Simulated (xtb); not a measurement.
Intended: C5H7O2 (SMILES [CH2]C(=O)C=C(C)O), doublet, at a GFN2-xTB geometry, atoms displaced at random by about 0.06 Å a coordinate, GFN2-xTB in xtb.

Here is a job for xtb.
```
$ xtb mol.xyz --gfn 2 --chrg 0 --uhf 1 --hess --json

# file mol.xyz
14

C      2.52671034    -0.13513891     0.17842822
C      1.21682609     0.39376197     0.27226142
O      0.92431010     1.41341288     1.08281789
C      0.30461749    -0.52612312    -0.32344068
C     -1.06072746    -0.42418296    -0.36800813
C     -1.77448173     0.69778036     0.38864616
O     -1.92538478    -1.23583980    -1.02891141
H      3.51557004     0.49974144     0.78961866
H      2.82342858    -0.93314873    -0.30456838
H      0.70358473    -1.35634163    -0.82279689
H     -1.31144033     0.75166435     1.32610945
H     -2.78032199     0.53309991     0.23928770
H     -1.48088317     1.71942993    -0.15133619
H     -1.32178371    -1.90948383    -1.44097598
```

Output, abridged:

```
   ID    Z sym.   atoms
    1    6 C      1, 2, 4-6
    2    8 O      3, 7
    3    1 H      8-14

           -------------------------------------------------
          |                Calculation Setup                |
           -------------------------------------------------

           -------------------------------------------------
          |                 G F N 2 - x T B                 |
           -------------------------------------------------

          ...................................................
          :                      SETUP                      :
          :.................................................:
          :  # basis functions                  35          :
          :  # atomic orbitals                  35          :
          :  # shells                           21          :
          :  # electrons                        39          :
          :  max. iterations                   250          :
          :  Hamiltonian                  GFN2-xTB          :
          :  restarted?                      false          :
          :  GBSA solvation                  false          :
          :  PC potential                    false          :
          :  electronic temp.          300.0000000     K    :
          :  accuracy                    1.0000000          :
          :  -> integral cutoff          0.2500000E+02      :
          :  -> integral neglect         0.1000000E-07      :
          :  -> SCF convergence          0.1000000E-05 Eh   :
          :  -> wf. convergence          0.1000000E-03 e    :
          :  Broyden damping             0.4000000          :
          :  net charge                          0          :
          :  unpaired electrons                  1          :
          ...................................................

 iter      E             dE          RMSdq      gap      omega  full diag
   1    -22.4054554 -0.224055E+02  0.502E+00    3.33       0.0  T
   2    -22.3277072  0.777482E-01  0.354E+00    2.24       1.0  T
   3    -22.4179134 -0.902062E-01  0.344E+00    2.68       1.0  T
   4    -22.4745164 -0.566030E-01  0.197E+00    3.17       1.0  T
   5    -22.5018793 -0.273629E-01  0.109E+00    2.77       1.0  T
   6    -22.5043753 -0.249596E-02  0.927E-01    2.83       1.0  T
   7    -22.5094755 -0.510021E-02  0.261E-01    2.94       1.0  T
   8    -22.5096325 -0.157047E-03  0.131E-01    2.97       1.0  T
[...]
         :: total energy             -22.244191729938 Eh    ::
[...]
       3    255.92    -0.50370 ( 99.85%)    -0.57275 (  0.15%)    -0.50380
   ------------------------------------------------------------------------

   temp. (K)  partition function   enthalpy   heat capacity  entropy
                                   cal/mol     cal/K/mol   cal/K/mol   J/K/mol
 298.15  VIB   7.60                 2212.220     18.283     11.451
         ROT  0.248E+06              888.752      2.981     27.669
         INT  0.189E+07             3100.973     21.264     39.120
         TR   0.955E+27             1481.254      4.968     39.673
         TOT                        4582.2268    26.2318    78.7932   329.6707

       T/K    H(0)-H(T)+PV         H(T)/Eh          T*S/Eh         G(T)/Eh
   ------------------------------------------------------------------------
    298.15    0.730224E-02    0.108470E+00    0.374372E-01    0.710331E-01
   ------------------------------------------------------------------------

         :::::::::::::::::::::::::::::::::::::::::::::::::::::
         ::                  THERMODYNAMIC                  ::
         :::::::::::::::::::::::::::::::::::::::::::::::::::::
         :: total free energy         -22.173158656069 Eh   ::
         ::.................................................::
         :: total energy              -22.244191730023 Eh   ::
         :: zero point energy           0.101168013951 Eh   ::
         :: G(RRHO) w/o ZPVE           -0.030134939997 Eh   ::
         :: G(RRHO) contrib.            0.071033073955 Eh   ::
         :::::::::::::::::::::::::::::::::::::::::::::::::::::
imag cut-off (cm-1) :    5.00
 found            3  significant imaginary frequencies
 writing imag mode distorted coords to xtbhess.xyz
 for further optimization.

           -------------------------------------------------
          | TOTAL ENERGY              -22.244191730023 Eh   |
          | TOTAL ENTHALPY            -22.135721472915 Eh   |
          | TOTAL FREE ENERGY         -22.173158656069 Eh   |
          | GRADIENT NORM               0.259941960599 Eh/α |
          | HOMO-LUMO GAP               2.988280530372 eV   |
           -------------------------------------------------
########################################################################
[WARNING] Runtime exception occurred
-1- hessian_numhess: Hessian on incompletely optimized geometry!
########################################################################

normal termination of xtb
```

Problem. What went wrong, and how is it mended?

Solution. --hess was run on a geometry that wasn't optimised. The run ends without an error, but with the wrong result: -22.24419 Eh against -22.30537 Eh for the correct input (38.39 kcal/mol). Signs: gap 2.99 eV in place of 3.41 eV; gradient norm 0.260 Eh/bohr in place of 0.001 Eh/bohr. Mend: use --ohess, which optimises first. Here that cuts the three imaginary frequencies (the largest 951i cm⁻¹) to one small one (20i cm⁻¹), so the structure at -22.30537 Eh is not yet a confirmed minimum; reoptimise it more tightly from the distorted coordinates in xtbhess.xyz.
```diff
-$ xtb mol.xyz --gfn 2 --chrg 0 --uhf 1 --hess --json
+$ xtb mol.xyz --gfn 2 --chrg 0 --uhf 1 --ohess --json
```
